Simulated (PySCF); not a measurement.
# Correlation energy of Ra⁸⁶⁺ (radium, charge +86)

1s2, closed-shell 1S. Computed with PySCF 2.14 in an even-tempered Gaussian basis (15 s from 310 bohr⁻², ratio 2.2; 7 p from 460 bohr⁻², ratio 2.4; 4 d from 1400 bohr⁻², ratio 2.4; 3 f from 2100 bohr⁻², ratio 2.4; 3 g from 3100 bohr⁻², ratio 2.4), with the non-relativistic Hamiltonian (point nucleus). Frozen: nothing; 2 electrons correlated; the 11 highest virtual orbitals of each spin left out.

With two correlated electrons CCSD is exact within the correlated space (frozen core and kept virtual orbitals).

```csv
level,correlation energy (mhartree)
CCSD,-45.86
```

Diagnostics: T1 = 2.8e-07, D1 = 0.0000, largest double amplitude 0.000.

A non-relativistic calculation at this Z misses sizeable relativistic shifts.

Cost of the coupled-cluster step: of the order of 4 core-seconds, for 2 correlated electrons.

Iterations:

```
CC2 = 0
CCSD nocc = 1, nmo = 93
frozen orbitals [93, 94, 95, 96, 97, 98, 99, 100, 101, 102, 103]
max_cycle = 100
direct = 0
conv_tol = 1e-08
conv_tol_normt = 1e-06
diis_space = 8
diis_start_cycle = 0
Init t2, MP2 energy = -7689.15344539065  E_corr(MP2) -0.0457208493102419
Init E_corr(CCSD) = -0.0457208493102419
cycle = 1  E_corr(CCSD) = -0.0458559876076396  dE = -0.000135138297  norm(t1,t2) = 6.91711e-06
cycle = 2  E_corr(CCSD) = -0.045856806232625  dE = -8.18624985e-07  norm(t1,t2) = 4.58306e-08
cycle = 3  E_corr(CCSD) = -0.0458568086713341  dE = -2.43870903e-09  norm(t1,t2) = 3.30757e-10
CCSD converged
E(CCSD) = -7689.153581350011  E_corr = -0.04585680867133407
```

At this charge a non-relativistic calculation is a model, useful for the Z dependence of the correlation energy.
